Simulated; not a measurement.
## Nudged elastic band run: BrH₂OSi

input.yaml

```yaml
crystal:
  periodic: [false, false, false]
  atoms:
    - { symbol: O, position_ang: [-1.203049, 0.039143, -0.131459] }
    - { symbol: Si, position_ang: [0.401704, 0.484012, -0.153853] }
    - { symbol: Br, position_ang: [1.768007, -1.317918, -0.031457] }
    - { symbol: H, position_ang: [-1.510282, -0.575835, -0.810642] }
    - { symbol: H, position_ang: [0.59362, 1.296999, 1.086011] }
magnetization:
  spin_polarized: true
  initial_magnetization: 1
basis:
  gaussian: { orbitals: def2-SVP }
hamiltonian:
  xc: b3lyp
  dispersion: d4
neb:
  order_check: false
  images: 7
  f_tol: 0.05
  max_iterations: 59
  final_atoms:
    - { symbol: O, position_ang: [-1.32682377, -0.33716863, 0.97661229] }
    - { symbol: Si, position_ang: [-0.06099207, 0.07958503, -0.03021347] }
    - { symbol: Br, position_ang: [1.65002848, -1.35126367, -0.04486564] }
    - { symbol: H, position_ang: [-0.64209214, 0.1372103, -1.39995998] }
    - { symbol: H, position_ang: [0.42987951, 1.39803797, 0.45702679] }
  initial_path:
    images:
      - { positions_ang: [[-1.203049, 0.039143, -0.131459], [0.401704, 0.484012, -0.153853], [1.768007, -1.317918, -0.031457], [-1.510282, -0.575835, -0.810642], [0.59362, 1.296999, 1.086011]] }
      - { positions_ang: [[-1.22240168, -0.00634234, 0.01816771], [0.33299403, 0.47020059, -0.13859213], [1.68442847, -1.32189492, -0.04598471], [-1.35415961, -0.5409762, -0.90325957], [0.60913879, 1.32541387, 1.0282687]] }
      - { positions_ang: [[-1.24175436, -0.05182769, 0.16779441], [0.26428406, 0.45638918, -0.12333125], [1.60084995, -1.32587184, -0.06051242], [-1.19803723, -0.5061174, -0.99587714], [0.62465758, 1.35382875, 0.9705264]] }
      - { positions_ang: [[-1.26110704, -0.09731303, 0.31742112], [0.19557409, 0.44257776, -0.10807038], [1.51727142, -1.32984876, -0.07504013], [-1.04191484, -0.47125859, -1.0884947], [0.64017637, 1.38224362, 0.91278409]] }
      - { positions_ang: [[-1.28045972, -0.14279838, 0.46704783], [0.12686412, 0.42876635, -0.09280951], [1.4336929, -1.33382568, -0.08956784], [-0.88579246, -0.43639979, -1.18111227], [0.65569516, 1.4106585, 0.85504179]] }
      - { positions_ang: [[-1.29205073, -0.19139094, 0.59443894], [0.07990007, 0.34147102, -0.0771605], [1.48777679, -1.33818518, -0.07839229], [-0.82486738, -0.29299727, -1.2358242], [0.59924125, 1.40750336, 0.75553804]] }
      - { positions_ang: [[-1.30364174, -0.2399835, 0.72183006], [0.03293602, 0.25417569, -0.06151149], [1.54186069, -1.34254467, -0.06721674], [-0.7639423, -0.14959474, -1.29053613], [0.54278733, 1.40434823, 0.65603429]] }
      - { positions_ang: [[-1.31523275, -0.28857607, 0.84922118], [-0.01402803, 0.16688036, -0.04586248], [1.59594458, -1.34690417, -0.05604119], [-0.70301722, -0.00619222, -1.34524805], [0.48633342, 1.4011931, 0.55653054]] }
      - { positions_ang: [[-1.32682377, -0.33716863, 0.97661229], [-0.06099207, 0.07958503, -0.03021347], [1.65002848, -1.35126367, -0.04486564], [-0.64209214, 0.1372103, -1.39995998], [0.42987951, 1.39803797, 0.45702679]] }
```

Command:

```bash
$ dft run input.yaml --threads 2 --pin off --max-ram 3072MiB --backend cpu --events-out ev --progress --plain --runs-dir out
```

Output, in part (warnings, iteration lines, the closing report on the highest movable image, with atoms numbered from 0):

```
NEB end point (image 0): max|allowed force component| = 1.843e-2 eV/Å (the criterion of neb.relax_end_points is 1.000e-2)
NEB end point (image 8): max|allowed force component| = 2.655e-3 eV/Å (the criterion of neb.relax_end_points is 1.000e-2)
NEB iter   1: max|band force component| = 3.259e0 eV/Å  barrier→ = 3.0755 eV  barrier← = 1.8720 eV  Δτ_max = 0.2000 Å  (444 SCF iters)
NEB iter   2: max|band force component| = 2.388e0 eV/Å  barrier→ = 2.2394 eV  barrier← = 1.0359 eV  Δτ_max = 0.2000 Å  (250 SCF iters)
NEB iter   3: max|band force component| = 9.196e0 eV/Å  barrier→ = 2.1406 eV  barrier← = 0.9371 eV  Δτ_max = 0.1019 Å  (255 SCF iters)
NEB iter   4: max|band force component| = 2.272e0 eV/Å  barrier→ = 2.0125 eV  barrier← = 0.8090 eV  Δτ_max = 0.1127 Å  (248 SCF iters)
NEB iter   5: max|band force component| = 1.443e0 eV/Å  barrier→ = 1.9891 eV  barrier← = 0.7856 eV  Δτ_max = 0.1303 Å  (243 SCF iters)
NEB iter   6: max|band force component| = 6.845e-1 eV/Å  barrier→ = 2.0240 eV  barrier← = 0.8205 eV  Δτ_max = 0.0139 Å  (228 SCF iters)
NEB iter   7: max|band force component| = 6.396e-1 eV/Å  barrier→ = 2.0251 eV  barrier← = 0.8216 eV  CI = image 5  Δτ_max = 0.1114 Å  (216 SCF iters)
NEB iter   8: max|band force component| = 9.386e-1 eV/Å  barrier→ = 2.0363 eV  barrier← = 0.8327 eV  CI = image 5  Δτ_max = 0.0557 Å  (236 SCF iters)
NEB iter   9: max|band force component| = 2.350e-1 eV/Å  barrier→ = 2.0740 eV  barrier← = 0.8704 eV  CI = image 5  Δτ_max = 0.0323 Å  (221 SCF iters)
NEB iter  10: max|band force component| = 1.212e-1 eV/Å  barrier→ = 2.0732 eV  barrier← = 0.8697 eV  CI = image 5  Δτ_max = 0.0107 Å  (218 SCF iters)
NEB iter  11: max|band force component| = 1.780e-2 eV/Å  barrier→ = 2.0732 eV  barrier← = 0.8696 eV  CI = image 5  Δτ_max = 0.0000 Å  (444 SCF iters)
Total energy: -79991.22242596 eV, -2939.6232041561 hartree
Atom 0 at    -1.411728    -0.297805     0.338405 Å, force     0.003382     0.002258    -0.001500 eV/Å
Atom 1 at     0.129816     0.137294     0.009900 Å, force    -0.004050    -0.005532    -0.004293 eV/Å
Atom 2 at     1.755521    -1.376108     0.068795 Å, force     0.001117     0.004070     0.002643 eV/Å
Atom 3 at    -1.100598     0.048434    -0.998357 Å, force    -0.004646     0.000049     0.000141 eV/Å
Atom 4 at     0.676989     1.414587     0.539858 Å, force     0.004197    -0.000845     0.003009 eV/Å
Dipole moment:     0.259217     0.247840    -0.119584 e Å
```

The forces met the threshold. A vibrational analysis at the climbing image gives one clearly imaginary mode, 1569i cm⁻¹: a first-order saddle point.

Final band (atoms are numbered from 1 in the order of the input):

| image | path coordinate (Å) | energy (eV) | O1–H4 (Å) | Si2–H4 (Å) |
| --- | --- | --- | --- | --- |
| 0 | 0.00 | 0.00 | 0.97 | 2.28 |
| 1 | 0.29 | 0.03 | 0.97 | 2.27 |
| 2 | 0.58 | 0.12 | 0.97 | 2.17 |
| 3 | 0.87 | 0.45 | 0.98 | 1.94 |
| 4 | 1.17 | 1.25 | 1.09 | 1.71 |
| 5 | 1.46 | 2.07 | 1.42 | 1.59 |
| 6 | 1.79 | 1.65 | 1.82 | 1.53 |
| 7 | 2.12 | 1.29 | 2.20 | 1.50 |
| 8 | 2.45 | 1.20 | 2.52 | 1.49 |

Time of the run: 3.1 min on 2 threads of Arm Neoverse V1, on a shared host, peak memory 0.23 GiB.
